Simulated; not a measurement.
Consider the ligand exchange at the Si–N bond: `CN(C)[Si]N` + CH₃OH → `CO[Si]N` + dimethylamine.

Isolated molecules relaxed with PBE0-D4/def2-TZVP; ΔE leaves out vibrations. CCSD(T)/CBS adds triple-zeta CCSD(T) − MP2 to the extrapolated MP2 energy (def2 sets, frozen cores). This one scheme is used for every species. DFT in def2-TZVPP. B3LYP here is the variant with VWN-RPA as its local correlation; programs differ in this. HSE06 is defined as in plane-wave codes. One conformer a species, not always the lowest.

```
             level  ΔE (kcal/mol)
         r2SCAN-D4           -9.4
        r2SCAN0-D4           -9.4
          HSE06-D4           -8.3
              PBE0           -9.4
             B3LYP          -11.3
           r2SCAN0           -9.8
RPA@PBE/def2-TZVPP           -9.3
    MP2/def2-QZVPP           -8.4
```

(1) What does CCSD(T)/CBS give? (Best estimate.)

Largest T1 diagnostic among the species: 0.013.

## Answers

(1) Computed: -9.0 kcal/mol. The listed levels differ from it by -0.4, -0.4, 0.7, -0.4, -2.3, -0.8, -0.3, 0.6 kcal/mol.

Leaving LDA and LC-ωPBE aside and taking each functional with its dispersion term where it has one, the values, not all of them listed here, spread over 3.3 kcal/mol, from B2PLYP to revPBE-D4. LDA lies +1.7 kcal/mol from PBE without D4. The D4 term adds +1.9 kcal/mol with B3LYP and +1.1 kcal/mol with PBE0; it sums over pairs of atoms, weighted by their polarisabilities, and B3LYP, whose exchange is more repulsive, gets the larger term. In def2-TZVPP, CCSD(T) changes the Hartree–Fock value by +4.4 kcal/mol (the triples alone add +0.7 kcal/mol) and MP2 changes it by +5.1 kcal/mol.

CCSD(T)/CBS has its own doubt, a few kJ/mol and more with outer-core shells, so smaller differences from it don't rank the levels.

Wall times of runs on species here (6 to 13 atoms): revPBE-D4/def2-TZVPP single point (4 runs), 1 to 2.6 s each on 2 to 4 threads; LC-wPBE/def2-TZVPP single point (2 runs), 1.2 to 3.3 s each on 4 threads; MP2/def2-QZVPP single point (3 runs), 8 to 35 s each on 2 to 4 threads; CCSD(T)/def2-QZVPP single point, 87 s on 2 threads. They ran on Arm Neoverse V1 or Arm Neoverse V2 (where recorded). Some hosts were shared, and the program was a development build.
